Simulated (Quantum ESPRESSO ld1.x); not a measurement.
U2+, 90 electrons, occupied as [Rn] 5f4.

Calculated with ld1.x of Quantum ESPRESSO 7.5: scalar-relativistic Kohn-Sham, LDA (Slater exchange, Perdew-Zunger correlation), spin-polarised, spherical densities, point nucleus; open shells are filled with parallel spins first.

Energy parts (hartree):
total: -27964.519
kinetic: 32923.395
electron-nucleus: -70811.418
Hartree: 10381.523
exchange-correlation: -458.019

Orbitals (lengths in bohr, moments of r in powers of bohr):
| orbital | occ. | eigenvalue (hartree) | <r> |
|---|---|---|---|
| 1s down | 1 | -4264.16 | 0.01364 |
| 1s up | 1 | -4264.16 | 0.01364 |
| 2s up | 1 | -797.591 | 0.05730 |
| 2s down | 1 | -797.590 | 0.05730 |
| 2p up | 3 | -662.488 | 0.05341 |
| 2p down | 3 | -662.487 | 0.05341 |
| 3s up | 1 | -201.596 | 0.1479 |
| 3s down | 1 | -201.585 | 0.1479 |
| 3p up | 3 | -164.118 | 0.1522 |
| 3p down | 3 | -164.106 | 0.1522 |
| 3d up | 5 | -131.671 | 0.1384 |
| 3d down | 5 | -131.662 | 0.1384 |
| 4s up | 1 | -51.5739 | 0.3203 |
| 4s down | 1 | -51.5655 | 0.3203 |
| 4p up | 3 | -39.3362 | 0.3452 |
| 4p down | 3 | -39.3285 | 0.3452 |
| 4d up | 5 | -27.0531 | 0.3582 |
| 4d down | 5 | -27.0447 | 0.3582 |
| 4f up | 7 | -14.0238 | 0.3547 |
| 4f down | 7 | -14.0119 | 0.3546 |
| 5s up | 1 | -11.7358 | 0.6671 |
| 5s down | 1 | -11.6970 | 0.6662 |
| 5p up | 3 | -7.95138 | 0.7525 |
| 5p down | 3 | -7.90093 | 0.7511 |
| 5d up | 5 | -3.99056 | 0.8872 |
| 5d down | 5 | -3.92747 | 0.8852 |
| 6s up | 1 | -2.17311 | 1.480 |
| 6s down | 1 | -2.10334 | 1.487 |
| 6p up | 3 | -1.28121 | 1.831 |
| 6p down | 3 | -1.22477 | 1.850 |
| 5f up | 4 | -0.52352 | 1.523 |
| 5f down | 0 | -0.45884 | 1.574 |

The highest occupied level is 5f up at -14.246 eV. Summed over all electrons, <r^2> = 58.12 bohr^2, which gives a Langevin (diamagnetic) susceptibility term of -46 x 10^-6 cm^3/mol. Spin moment in Bohr magnetons: 4. The density falls to 0.001 e/bohr^3 at r = 3.83 bohr.

The run behind this took 1.7 s on one thread of Intel Xeon at 2.6 GHz. The host was shared, so the time is rough.
